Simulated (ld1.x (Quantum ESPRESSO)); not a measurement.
The numbers below are computed, except where a source is named.
Hardness and transferability of assorted potentials

Generated with ld1.x 7.5 (TM, RRKJ, ultrasoft, PAW), atompaw 4.2 or ONCVPSP 4.0.1. The cutoff is in Ry: for ld1.x and atompaw files where the sum of valence levels is converged to 10 mRy in a Bessel basis, for ONCV files where the hardest occupied wave has 1 mHa per electron of residual kinetic energy. The error is the largest all-electron minus pseudo excitation energy over each file’s own four to seven test configurations (ionisations up to +4, promotions, holes and added fractions of an electron), all of which were solved. The labels leave out finer settings (local radius, basis sizes, second energies), which also bear on the numbers. Spin-polarised tests are not counted. The rows are a selection from randomly drawn settings: files with unsolved tests, undetermined cutoffs or missed reference levels are left out.

A true bound ghost makes a file unfit for plane-wave use even where its test errors are small: the radial tests pick states by their node count and pass the ghost by.

| element | potential | cutoff (Ry) | largest error (meV) | bound ghosts |
| --- | --- | --- | --- | --- |
| Mg | TM, LDA (PZ), scalar-relativistic, rc 1.85/3.45/3.00 (spd), local d, core correction no, reference 3s2 3p0 | 8 | +112 | none |
| Al | ultrasoft, Wu–Cohen, scalar-relativistic, rc 2.05/3.15/2.40 (spd), local smoothed, core correction yes, reference 3s2 3p1 | 6 | +7.0 | none |
| Cs | TM semilocal, LDA (PZ), scalar-relativistic, rc 4.20/3.95/3.75 (spd), local s, core correction yes, reference 5d0 6s1 6p0 | 6 | -6.7 | none |
| Cm | TM, PBE, scalar-relativistic, rc 3.30/3.15/3.65 (spd), local s, core correction yes, reference 6d1 7s1.75 7p0.25 | 10 | -93 | p |

**Question.** Fill in the row for Xe: TM, LDA (PZ), fully relativistic, rc 1.60/1.90/1.75 (spd), local smoothed, core correction yes, reference 5s2 5p6.

**Answer.** cutoff 35 Ry, largest error +38 meV, bound ghosts: s.

**Question.** Fill in the row for Ca: TM, BLYP, scalar-relativistic, rc 2.85/4.20/2.85 (spd), local p, core correction no, reference 3d1 4s1 4p0.

**Answer.** cutoff 21 Ry, largest error +526 meV, bound ghosts: none.

Time and hardware: 6 timed runs behind this took 1.6 to 3.8 s of wall time each (median 2.2 s), on one thread (processor not recorded).
